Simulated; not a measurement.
Question: Coulomb parameter of the 3d shell of the chromium ion Cr2+ in the model configuration [Ar] 3d3 4s1, as a second difference U = [E(n + 0.5) + E(n - 0.5) - 2 E(n)] / (0.5)^2 with all orbitals relaxed. "Bare": the charge of the atom changes with n. "Screened": the 4s shell takes up the change at fixed total charge, which measures U(3d,3d) + U(4s,4s) - 2 U(3d,4s). Calculated with a radial shooting solver on a logarithmic mesh with Libxc functionals: scalar-relativistic Kohn-Sham, LDA (Slater exchange, Perdew-Wang correlation), spin-unpolarised, spherical densities, finite nucleus; Fermi nuclear charge, rms radius 3.6452 fm. Estimate both.

Answer: U(bare) = 16.218 eV, U(screened by 4s) = 3.896 eV, against the Slater integral F0(3d,3d) = 22.084 eV with frozen orbitals.

Time and hardware: 5 timed runs behind this took 0.07 to 0.08 s of wall time each (median 0.07 s), on one thread (processor not recorded).
